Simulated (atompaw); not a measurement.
Logarithmic derivatives: antimony (Sb), PAW (atompaw)

antimony (Sb), PAW, made with atompaw 4.2.0.5 (PBE, scalar-relativistic). Core [Kr], reference 4d10 5s2 5p3. Waves: 5s (bound): rc 2.10 bohr; 5s channel at 3.55 Ry: rc 2.65 bohr; 5p (bound): rc 2.65 bohr; 5p channel at 4.25 Ry: rc 2.65 bohr; 4d (bound): rc 1.00 bohr; 4d channel at -1.9 Ry: rc 1.00 bohr. Local part: troulliermartins scheme with l = 3 at 0 Ry, radius 2.45 bohr. Core correction: smooth core density matched at 1.55 bohr. Augmentation charge: sinc compensation charge, radius 2.45 bohr; PAW radius 2.65 bohr; waves and projectors: custom polynom2 7 10 vanderbiltortho.

The phase is arctan(r·u′/u) with u = r·R(r), unwrapped; energies in Ry, scanned from -4 to 5 Ry. A pole is an energy at which the radial function vanishes at the test radius. The pseudo phase is shifted by a multiple of π to meet the all-electron one at the reference energy, and phase errors are pseudo minus all-electron; the curves can meet again beyond the range given. Levels narrower than the energy grid can be missing from the lists of poles.

| channel | radius (bohr) | reference energy (Ry) | poles, all-electron | poles, pseudo | unbroken range about the reference energy with phases within 0.05 rad | phase error 1 Ry above the reference energy (rad) |
| --- | --- | --- | --- | --- | --- | --- |
| s | 2.65 | -0.94 | 0.12 | -0.00, 1.21 | below 0.4 | -0.026 |
| p | 2.65 | -0.35 | 1.35 | 1.31, 4.63 | below 4.5 | -0.004 |
| d | 2.65 | -2.46 | -2.42, 3.55 | -2.42, 4.33 | below 0.6 | +0.000 |

A Bessel basis up to 400 Ry misses an occupied level by 0.55 Ry, so cutoffs and ghosts were not judged.

Phases in the s channel:

```json
{"E (Ry)": "-4.00", "all-electron": "1.341", "pseudo": "1.330"}
{"E (Ry)": "-3.76", "all-electron": "1.329", "pseudo": "1.318"}
{"E (Ry)": "-3.52", "all-electron": "1.315", "pseudo": "1.303"}
{"E (Ry)": "-3.28", "all-electron": "1.298", "pseudo": "1.285"}
{"E (Ry)": "-3.04", "all-electron": "1.278", "pseudo": "1.263"}
{"E (Ry)": "-2.80", "all-electron": "1.252", "pseudo": "1.236"}
{"E (Ry)": "-2.56", "all-electron": "1.217", "pseudo": "1.200"}
{"E (Ry)": "-2.32", "all-electron": "1.170", "pseudo": "1.150"}
{"E (Ry)": "-2.08", "all-electron": "1.099", "pseudo": "1.077"}
{"E (Ry)": "-1.84", "all-electron": "0.983", "pseudo": "0.956"}
{"E (Ry)": "-1.60", "all-electron": "0.762", "pseudo": "0.729"}
{"E (Ry)": "-1.36", "all-electron": "0.272", "pseudo": "0.240"}
{"E (Ry)": "-1.12", "all-electron": "-0.538", "pseudo": "-0.545"}
{"E (Ry)": "-0.88", "all-electron": "-1.068", "pseudo": "-1.068"}
{"E (Ry)": "-0.64", "all-electron": "-1.307", "pseudo": "-1.313"}
{"E (Ry)": "-0.40", "all-electron": "-1.432", "pseudo": "-1.444"}
{"E (Ry)": "-0.16", "all-electron": "-1.510", "pseudo": "-1.528"}
{"E (Ry)": "0.08", "all-electron": "-1.564", "pseudo": "-1.591"}
{"E (Ry)": "0.32", "all-electron": "-1.606", "pseudo": "-1.645"}
{"E (Ry)": "0.56", "all-electron": "-1.641", "pseudo": "-1.704"}
{"E (Ry)": "0.80", "all-electron": "-1.672", "pseudo": "-1.810"}
{"E (Ry)": "1.04", "all-electron": "-1.701", "pseudo": "-3.999"}
{"E (Ry)": "1.28", "all-electron": "-1.731", "pseudo": "-4.760"}
{"E (Ry)": "1.52", "all-electron": "-1.762", "pseudo": "-4.845"}
{"E (Ry)": "1.76", "all-electron": "-1.798", "pseudo": "-4.900"}
{"E (Ry)": "2.00", "all-electron": "-1.839", "pseudo": "-4.952"}
{"E (Ry)": "2.24", "all-electron": "-1.890", "pseudo": "-5.010"}
{"E (Ry)": "2.48", "all-electron": "-1.958", "pseudo": "-5.083"}
{"E (Ry)": "2.72", "all-electron": "-2.052", "pseudo": "-5.182"}
{"E (Ry)": "2.96", "all-electron": "-2.196", "pseudo": "-5.329"}
{"E (Ry)": "3.20", "all-electron": "-2.431", "pseudo": "-5.568"}
{"E (Ry)": "3.44", "all-electron": "-2.824", "pseudo": "-5.965"}
{"E (Ry)": "3.68", "all-electron": "-3.357", "pseudo": "-6.498"}
{"E (Ry)": "3.92", "all-electron": "-3.811", "pseudo": "-6.949"}
{"E (Ry)": "4.16", "all-electron": "-4.091", "pseudo": "-7.229"}
{"E (Ry)": "4.40", "all-electron": "-4.258", "pseudo": "-7.397"}
{"E (Ry)": "4.64", "all-electron": "-4.364", "pseudo": "-7.504"}
{"E (Ry)": "4.88", "all-electron": "-4.437", "pseudo": "-7.578"}
```

Cost: the atompaw run behind this needed 6.7 s on one thread of Intel Xeon Platinum 8259CL. Command: `atompaw < Sb.input > Sb.log`. The machine was shared with other jobs.
